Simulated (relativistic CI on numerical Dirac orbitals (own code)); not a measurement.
# Fr²⁴⁺: computed level list

Calculated at this level of theory: Dirac-Coulomb-Breit CI, separate exchange-only KLI orbitals for each configuration, a model potential for QED, unscaled Slater integrals (own radial code, finite nucleus).

CI space (outside the closed core [Kr] 4d10): 4f¹⁴5s²5p, 4f¹⁴5s5p², 4f¹⁴5s²5d, 4f¹⁴5s5p5d, 4f¹⁴5s²5f, 4f¹³5s²5p², 4f¹⁴5s5p5f, 4f¹⁴5s²5g, 4f¹⁴5p²5d, 4f¹⁴5s²6s, 4f¹⁴5s5d², 4f¹⁴5s5p5g, 4f¹⁴5s²6p, 4f¹³5s²5p5d, 4f¹⁴5p²6s, 4f¹⁴5s5p6s, 4f¹⁴5s5d6s, 4f¹⁴5s²6d, 4f¹⁴5s5p6p, 4f¹⁴5p²5g, 4f¹⁴5p³, 4f¹³5p⁴, 4f¹⁴5p5d², 4f¹⁴5d³, 4f¹⁴5d²5f, 4f¹³5p²5d², 4f¹⁴5p5f², 4f¹⁴5d5f², 4f¹⁴5f³, 4f¹³5p²5f², 4f¹⁴5p²5f, 4f¹³5p³5f, 4f¹⁴5s5d5f. Double excitations out of closed p, d and f shells are left out; levels of such configurations are missing from the list, as are those of other unlisted configurations, and high levels can miss mixing partners. These lack a partner that the ground configuration has and come out too high: 4f¹³5s²5p5d, 4f¹⁴5s²5g, 4f¹⁴5s²6s, 4f¹⁴5s²6p, 4f¹⁴5s²6d.

The lowest level is 4f¹⁴5s²5p ²P°1/2, with 99 % of that term; Hund's rules for 4f¹⁴5s²5p give ²P° with J = 1/2, in agreement.

| No. | Configuration | Term | J | E (cm⁻¹) | % | Lifetime (s) |
| --- | --- | --- | --- | --- | --- | --- |
| 1 | 4f¹⁴5s²5p | ²P° | 1/2 | 0 | 99 |  |
| 2 | 4f¹⁴5s²5p | ²P° | 3/2 | 380607 | 99 | 1.87e-06 |
| 3 | 5s5p²(3P) | ⁴P | 1/2 | 452158 | 60 | 5.71e-11 |
| 4 | 5s5p²(3P) | ⁴P | 3/2 | 771349 | 91 | 3.68e-10 |
| 5 | 5s5p²(1D) | ²D | 5/2 | 811460 | 56 | 1.24e-10 |
| 6 | 5s5p²(1D) | ²D | 3/2 | 866649 | 65 | 5.40e-12 |
| 7 | 5s5p²(3P) | ²P | 1/2 | 880969 | 71 | 2.69e-12 |
| 8 | 4f¹³5p²(1S) | ²F° | 7/2 | 1067784 | 35 | 8.27e-07 |
| 9 | 4f¹³5p²(1S) | ²F° | 5/2 | 1133125 | 39 | 4.71e-07 |
| 10 | 4f¹⁴5s²5d | ²D | 3/2 | 1134723 | 91 | 1.49e-12 |
| 11 | 5s5p²(3P) | ⁴P | 5/2 | 1151179 | 43 | 1.75e-10 |
| 12 | 4f¹⁴5s²5d | ²D | 5/2 | 1233903 | 65 | 2.58e-12 |
| 13 | 5s5p²(1S) | ²S | 1/2 | 1260617 | 69 | 4.04e-12 |
| 14 | 5s5p²(3P) | ²P | 3/2 | 1279563 | 62 | 1.81e-12 |
| 15 | 4f¹⁴5p³ | ²P° | 3/2 | 1324441 | 43 | 5.49e-12 |
| 16 | 4f¹³5p²(3P) | ⁴F° | 9/2 | 1424802 | 54 | 1.87e-06 |
| 17 | 4f¹³5p²(3P) | ²F° | 5/2 | 1431972 | 44 | 5.70e-09 |
| 18 | 4f¹³5p²(3P) | ²G° | 7/2 | 1442672 | 42 | 2.11e-08 |
| 19 | 4f¹³5p²(1D) | ²H° | 11/2 | 1448529 | 65 | 2.07e-05 |
| 20 | 4f¹³5p²(1D) | ²P° | 3/2 | 1448626 | 60 | 2.14e-09 |
| 21 | 4f¹³5p²(1D) | ²D° | 5/2 | 1454573 | 72 | 7.00e-09 |
| 22 | 4f¹³5p²(1D) | ²F° | 7/2 | 1461525 | 67 | 3.49e-08 |
| 23 | 4f¹³5p²(1D) | ²G° | 9/2 | 1466323 | 69 | 1.01e-05 |
| 24 | 4f¹³5p²(3P) | ⁴F° | 3/2 | 1478005 | 66 | 2.15e-10 |
| 25 | 4f¹³5p²(3P) | ⁴G° | 7/2 | 1497526 | 43 | 4.62e-08 |
| 26 | 4f¹⁴5s5p5d | ⁴F° | 3/2 | 1499282 | 70 | 2.77e-11 |
| 27 | 4f¹³5p²(3P) | ⁴G° | 5/2 | 1501914 | 51 | 1.70e-09 |
| 28 | 4f¹³5p²(1D) | ²P° | 1/2 | 1506797 | 67 | 2.43e-10 |
| 29 | 4f¹³5p²(1D) | ²H° | 9/2 | 1511352 | 61 | 2.01e-05 |
| 30 | 4f¹³5p²(1D) | ²D° | 3/2 | 1523486 | 66 | 2.38e-10 |
| 31 | 4f¹³5p²(1D) | ²G° | 7/2 | 1526082 | 59 | 4.38e-07 |
| 32 | 4f¹⁴5s5p5d | ⁴F° | 5/2 | 1526815 | 33 | 7.19e-11 |
| 33 | 4f¹³5p²(1D) | ²F° | 5/2 | 1531575 | 39 | 1.29e-10 |
| 34 | 4f¹⁴5s5p5d | ⁴D° | 1/2 | 1588437 | 63 | 1.29e-12 |
| 35 | 4f¹⁴5s5p5d | ⁴D° | 3/2 | 1588778 | 38 | 1.38e-12 |
| 36 | 4f¹⁴5s5p5d | ⁴P° | 5/2 | 1599301 | 31 | 4.83e-12 |
| 37 | 4f¹⁴5s5p5d | ⁴F° | 7/2 | 1625411 | 51 | 5.98e-12 |
| 38 | 4f¹⁴5p³ | ⁴S° | 3/2 | 1630903 | 31 | 4.45e-12 |
| 39 | 4f¹⁴5s5p5d | ²F° | 5/2 | 1639881 | 26 | 4.95e-12 |
| 40 | 4f¹⁴5p³ | ²D° | 5/2 | 1715979 | 64 | 2.62e-12 |
| 41 | 4f¹⁴5p³ | ²D° | 3/2 | 1728601 | 32 | 1.53e-12 |
| 42 | 4f¹⁴5p³ | ²P° | 1/2 | 1729043 | 94 | 3.00e-12 |
| 43 | 4f¹³5p²(3P) | ⁴G° | 11/2 | 1831507 | 64 | 8.84e-07 |
| 44 | 4f¹³5p²(1D) | ²G° | 9/2 | 1832727 | 55 | 8.82e-07 |
| 45 | 4f¹³5p²(1D) | ²F° | 7/2 | 1834235 | 62 | 5.39e-09 |

Energies count from the lowest computed level; ° marks odd parity; lifetimes are radiative, by E1, M1, E2, M2, E3 decay to levels of this space only. Percentages are summed over parent terms; the parents shown are those of the largest component, closed shells are left out there.

The mean weight of the leading LS term, summed over parents, in these 45 levels is 58 %, and that of the leading jj configuration (from the same eigenvectors) 90 %, so jj coupling describes them better and the LS labels are nominal.

At this charge energies of transitions that change n are usually good to better than 1 %, and those within a shell (Δn = 0) to a few per cent.

LS names give the leading component of a level, which can be under half, so a name can repeat, a term be missing and a line seem to break the LS rules.

Time and hardware: the run behind this took 7.7 s on one thread of Arm Neoverse V2. The host was shared, so the time is rough.
